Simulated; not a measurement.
Reactions of C2H8O2Si2 (`O[SiH](O)C=C[SiH3]`).

Calculated with an electronic-structure code (gas phase, PBE0-D4/def2-TZVP geometries, no zero-point term in ΔE). CCSD(T)/CBS adds triple-zeta CCSD(T) − MP2 to the extrapolated MP2 energy (def2 sets, frozen cores). This one scheme is used for every species. Double bonds are as drawn, so ΔE can hold a change between cis and trans. DFT in def2-TZVPP. Elements past krypton have def2 core potentials. For Ga, Ge, Sb outer-core shells are correlated without core-valence functions, which leaves a few kJ/mol of doubt a bond. Scalar relativity is left out up to krypton. Each species was taken in one conformer, which may not be the lowest.

```
                                                                                     reaction  r2SCAN-D4 (kJ/mol)
                    `O[SiH](O)/C=C/[SiH3]` + `NN[SiH3]` → `NN([SiH3])[SiH3]` + `C=C[SiH](O)O`                 -57
                `O[SiH](O)/C=C/[SiH3]` + `O[BH][AlH2]` → `[AlH2][BH]O[SiH3]` + `C=C[SiH](O)O`                 -83
              `O[SiH](O)/C=C/[SiH3]` + `O[BH][SbH2]` → `O[SiH2]/C=C/[SiH3]` + `O[B](O)[SbH2]`                 -10
         `O[SiH](O)/C=C/[SiH3]` + `[SiH3][GaH][SH]` → `[SiH3][S][GaH][SiH3]` + `C=C[SiH](O)O`                 -65
                                   `O[SiH](O)/C=C/[SiH3]` + H–F → `F/C=C/[SiH3]` + `O[SiH2]O`                  56
                                       `O[SiH](O)/C=C/[SiH3]` + H₂ → `O[SiH2]O` + `C=C[SiH3]`                 -10
      `O[SiH](O)/C=C/[SiH3]` + `CO[SiH2]O[SiH3]` → `CO[SiH2]O[SiH](O)O` + `[SiH3]/C=C/[SiH3]`                 -36
                        `O[SiH](O)/C=C/[SiH3]` + `[SiH3]S` → `O[SiH](O)S[SiH3]` + `C=C[SiH3]`                 -74
                          `O[SiH](O)/C=C/[SiH3]` + `C#CCC` → `CC[SiH](O)O` + `C#C/C=C\[SiH3]`                 -15
`O[SiH](O)/C=C/[SiH3]` + `F[SiH2]C#[C][GeH3]` → `[SiH3]C#[C][GeH3]` + `O[SiH](O)/C=C\[SiH2]F`                  -8
```

Give the CCSD(T)/CBS values in the same order. (Best estimate.)

Computed: -61, -87, -7, -67, 74, -14, -34, -71, -8, -6 kJ/mol.

Largest T1 diagnostic: 0.015, for `O[BH][SbH2]`.

Wall-clock times of runs on species here (2 to 15 atoms): PBE0-D4/def2-TZVPP single point (27 runs), 0.05 to 29 s each on 2 to 4 threads, plus one NVIDIA H100 GPU for 3 of the runs; PBE0-D4/def2-TZVP vibrational analysis (23 runs), 0.15 s to 9 min each on 2 to 4 threads, plus one NVIDIA H100 GPU for one of the runs. They ran on various AMD EPYC, Arm Neoverse and Intel Xeon processors (where recorded). Some hosts and some GPUs were shared, and the program was a development build.
